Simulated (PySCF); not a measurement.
Match the calculated data to a structure.

All candidates are C5H9ClSi2.

| technique | computed result |
| --- | --- |
| Polarisability | 122.6 au [CAM-B3LYP/def2-SVPD] |
| UV, strongest line | among the 10 lowest singlet transitions: S6 at 7.01 eV (177 nm, f = 0.279) [TDDFT CAM-B3LYP/def2-SVPD] |
| Triplet | lowest triplet excitation (Tamm–Dancoff): 4.75 eV [TDA CAM-B3LYP/def2-SVPD] |
| Rotational structure | rotational constants A, B, C: 1.408, 0.921, 0.784 GHz [PBE0-D3(BJ)/def2-SVP] |
| UV, first state | lowest singlet excitation: 5.35 eV (232 nm, f = 0.007) [TDDFT CAM-B3LYP/def2-SVPD] |
| NMR, other nuclei | isotropic shieldings of nuclei other than C and H, by class: 349 (1 Si), 418 (1 Si), 954 (1 Cl) ppm [GIAO B97-2/pcSseg-1] |
| Dipole | 2.39 D [CAM-B3LYP/def2-SVPD] |
| 13C NMR | chemical shifts (computed TMS as zero) by class: 104.1 (1 C), 85.0 (1 C), 24.6 (1 C), 24.5 (1 C), 11.9 (1 C) ppm [GIAO B97-2/pcSseg-1] |
| 1H NMR | chemical shifts (computed TMS as zero) by class: 3.72 (1 H), 3.67 (1 H), 2.70 (1 H), 2.20 (1 H), 1.58 (1 H), 1.32 (1 H), 1.10 (1 H), 0.63 (1 H), 0.59 (1 H) ppm [GIAO B97-2/pcSseg-1] |

Electronic properties: PySCF, gas phase, density fitting. Levels stand in brackets. Geometry: PBE0-D3(BJ)/def2-SVP, one conformer, isolated molecule. NMR classes are plain means over equivalent atoms (diastereotopic ones count apart unless rotation or inversion swaps them), as if these changed places fast.

Problem. Which candidate is it?
A. `CC#C[SiH2]/C(Cl)=C\[SiH3]`
B. `C#C[Si@]1(Cl)CCC[SiH2]1`
C. `C#C[C@@H]1[SiH2]C[Si@@H]1CCl`

Solution. B. It is `C#C[Si@]1(Cl)CCC[SiH2]1`. Numbering: `[CH:1]#[C:2][Si@:3]1([Cl:4])[CH2:5][CH2:6][CH2:7][SiH2:8]1`. Its formula, C5H9ClSi2, gives 3 degrees of unsaturation: 1 ring and 2 π bonds in the structure found. 5 carbons fall into 5 classes; from least to most shielded: terminal alkyne carbon [C1] (104.1 ppm), alkyne carbon [C2] (85.0 ppm), ring CH2 carbon [C6] (24.6 ppm), ring sp3 carbon bound to silicon [C5] (24.5 ppm), ring sp3 carbon bound to silicon [C7] (11.9 ppm). Hydrogen classes from least to most shielded: 1 H on an SiH2 silicon, Si8 (3.72 ppm), 1 H on an SiH2 silicon, Si8 (3.67 ppm), 1 H on a terminal alkyne carbon, C1 (2.70 ppm), 1 H on a ring CH2 carbon, C6 (2.20 ppm), 1 H on an sp3 carbon bound to silicon, C5 (1.58 ppm), 1 H on an sp3 carbon bound to silicon, C7 (1.32 ppm), 1 H on a ring CH2 carbon, C6 (1.10 ppm), 1 H on an sp3 carbon bound to silicon, C7 (0.63 ppm), 1 H on an sp3 carbon bound to silicon, C5 (0.59 ppm). The other shieldings belong to: 349 ppm, chlorine-bound silicon [Si3]; 418 ppm, SiH2 silicon [Si8]; 954 ppm, silicon-bound chlorine [Cl4]. The optimised geometry has point group C1 and is an asymmetric top.

The others, at the same levels:
- `CC#C[SiH2]/C(Cl)=C\[SiH3]` fails: its computed 13C shifts are 157.5 (1 C), 138.8 (1 C), 116.5 (1 C), 78.6 (1 C), 6.6 (1 C) ppm, 1H shifts are 6.75 (1 H), 4.48 (2 H), 4.33 (3 H), 2.00 (3 H) ppm and lowest singlet excitation is 5.74 eV (216 nm, f = 0.000) (against 5.35 eV).
- `C#C[C@@H]1[SiH2]C[Si@@H]1CCl` fails: its computed 13C shifts are 80.6 (1 C), 68.6 (1 C), 32.0 (1 C), 3.8 (1 C), -7.8 (1 C) ppm, 1H shifts are 4.95 (1 H), 4.91 (1 H), 4.67 (1 H), 3.32 (1 H), 3.21 (1 H), 1.76 (1 H), 1.75 (1 H), 0.57 (1 H), 0.33 (1 H) ppm and lowest singlet excitation is 6.00 eV (207 nm, f = 0.005) (against 5.35 eV).

Each candidate is one conformer, not necessarily the lowest. The conformers computed, where there is a choice (atom-mapped SMILES and torsion angles):
- `[CH3:1][C:2]#[C:3][SiH2:4]/[C:5]([Cl:6])=[CH:7]\[SiH3:8]`: C3–Si4–C5–Cl6 179°
- `[CH:1]#[C:2][C@@H:3]1[SiH2:4][CH2:5][Si@@H:6]1[CH2:7][Cl:8]`: C5–Si6–C7–Cl8 65°

The conformers of `C#C[Si@]1(Cl)CCC[SiH2]1` aren't listed.

Wall time of the runs with 17 atoms in the input: B97-2/pcSseg-1 NMR shielding (3 runs), 29 to 33 s each; PBE0-D3(BJ)/def2-SVP geometry optimisation, 82 s; TDDFT CAM-B3LYP/def2-SVPD (3 runs), 4.3 to 7.6 min each. They ran on one thread of Arm Neoverse V2. The times give a sense of scale, and aren't a controlled comparison. The hosts were shared with other jobs, which can slow a run.
